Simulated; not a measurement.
Results of a calculation; reference values are marked as such.
Ionisation ladder of lead, from Pb66+ to Pb78+. Each ion is in the ground configuration listed by NIST, and IE = E(next ion) - E(this ion). Level of theory: non-relativistic Kohn-Sham, TPSS, spin-polarised, spherical densities, point nucleus; open shells are filled with parallel spins first (spin-orbit coupling, left out, can overturn this in heavy ions); meta-GGA in the generalised Kohn-Sham scheme; relativity is left out, which matters for an element this heavy (a radial shooting solver on a logarithmic mesh with Libxc functionals).

species,configuration,E (hartree),"IE, Delta-SCF (eV)",-e(HOMO) (eV),HOMO,"IE, NIST (eV)",kind,error (eV)
Pb66+,[Ne] 3s2 3p4,-14483.3274,7480.6,7418.3,3p down,7650,theory,-169.4
Pb67+,[Ne] 3s2 3p3,-14208.4192,7651.5,7585.5,3p up,7790,theory,-138.5
Pb68+,[Ne] 3s2 3p2,-13927.2329,7782.5,7717.3,3p up,8520,theory,-737.5
Pb69+,[Ne] 3s2 3p1,-13641.2309,7910.8,7847.3,3p up,8680,theory,-769.2
Pb70+,[Ne] 3s2,-13350.5136,8177.5,8124.1,3s,9000,theory,-822.5
Pb71+,[Ne] 3s1,-13049.9944,8313.9,8260.2,3s up,9150,theory,-836.1
Pb72+,[Ne],-12744.4653,19338.3,19164.3,2p,19590,theory,-251.7
Pb73+,[He] 2s2 2p5,-12033.7958,19683.7,19511.8,2p down,19970,theory,-286.3
Pb74+,[He] 2s2 2p4,-11310.4339,20019,19854.2,2p down,20380,theory,-360.5
Pb75+,[He] 2s2 2p3,-10574.7315,20486,20308,2p up,20750,theory,-263.5
Pb76+,[He] 2s2 2p2,-9821.8673,20840,20664,2p up,23460,theory,-2619.7
Pb77+,[He] 2s2 2p1,-9055.9990,21184,21015,2p up,23940,theory,-2755.7
Pb78+,[He] 2s2,-8277.4902,21667,21547,2s,24550,theory,-2882.9

Reference values: NIST Atomic Spectra Database (exp. = measured, semi-emp. = semi-empirical, theory = theoretical value adopted there). The ionisation energy per charge of the ion left behind rises most, in proportion, at Pb72+ ([Ne]), from 115.47 to 264.91 eV. Relativity is left out here, which matters for elements this heavy. Open shells are spherical and high-spin; term and fine-structure splittings are not resolved.

Time and hardware: 14 timed runs behind this needed 0.05 to 0.18 s of wall time each (median 0.07 s), on one thread (processor not recorded).
